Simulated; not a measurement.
Minus the highest occupied eigenvalue as an estimate of the ionisation energy, Pu to Pu19+. The LB94 potential has the -1/r tail that LDA and GGA lack but no energy functional. Calculated with a radial shooting solver on a logarithmic mesh with Libxc functionals: scalar-relativistic Kohn-Sham, LB94 model potential, spin-polarised, spherical densities, finite nucleus; open shells are filled with parallel spins first (spin-orbit coupling, left out, can overturn this in heavy ions); Fermi nuclear charge, rms radius 5.8948 fm.

species       configuration     HOMO  -e(HOMO) (eV)  <r> (bohr)  IE, NIST (eV)       kind
Pu             [Rn] 5f6 7s2  7s down          6.629        3.94          6.026       exp.
Pu+            [Rn] 5f6 7s1    7s up         13.439        3.52           11.5  semi-emp.
Pu2+               [Rn] 5f6    5f up         22.947        1.35           21.1  semi-emp.
Pu3+               [Rn] 5f5    5f up         36.742        1.27           35.0  semi-emp.
Pu4+               [Rn] 5f4    5f up         51.927        1.21             49     theory
Pu5+               [Rn] 5f3    5f up         68.299        1.16             80     theory
Pu6+           [Hg] 5f3 6p5    5f up         83.349        1.14             95     theory
Pu7+           [Hg] 5f3 6p4    5f up         98.991        1.12            109     theory
Pu8+           [Hg] 5f3 6p3    5f up         115.24        1.11            124     theory
Pu9+           [Hg] 5f3 6p2    5f up         131.89        1.09            139     theory
Pu10+          [Hg] 5f2 6p2    5f up         151.85        1.06            159     theory
Pu11+          [Hg] 5f1 6p2    5f up         172.62        1.03            179     theory
Pu12+              [Hg] 6p2    6p up         193.96        1.40            200     theory
Pu13+              [Hg] 6p1    6p up         210.77        1.38            219     theory
Pu14+                  [Hg]       6s         268.78        1.21            258     theory
Pu15+    [Xe] 4f14 5d10 6s1    6s up         288.36        1.20            278     theory
Pu16+        [Xe] 4f14 5d10       5d         395.55       0.799            389     theory
Pu17+         [Xe] 4f14 5d9  5d down         423.52       0.789            416     theory
Pu18+         [Xe] 4f14 5d8  5d down         451.99       0.780            444     theory
Pu19+         [Xe] 4f14 5d7  5d down         480.96       0.772            474     theory

Reference values: NIST Atomic Spectra Database (exp. = measured, semi-emp. = semi-empirical, theory = theoretical value adopted there). Open shells are spherical and high-spin; term and fine-structure splittings are not resolved. Spin-orbit splitting is averaged out at the scalar-relativistic level.

Run times: 20 timed runs behind this took 0.53 to 7.1 s of wall time each (median 0.64 s), on one thread (processor not recorded).
